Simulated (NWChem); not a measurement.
|  | SMILES | formula | geometry optimised at |
|---|---|---|---|
| A | C#C[Si@@H](Cl)C=O | C3H3ClOSi | PBE0/def2-SVP |
| B | O=CC(F)(F)[SiH3] | C2H4F2OSi | PBE0/def2-SVP |
| C | CC[SiH3] | C2H8Si | PBE-D3(BJ)/def2-SVP |
| D | C[Si]O | CH4OSi, singlet | PBE-D3(BJ)/def2-SVP |

Q: Rank by dipole moment, lowest first, as NWChem gives it at B3LYP/def2-SVP. Flexible species stand in one conformer each, which need not be the lowest.

A: D (0.53 D), C (0.84 D), A (1.68 D), B (2.13 D)
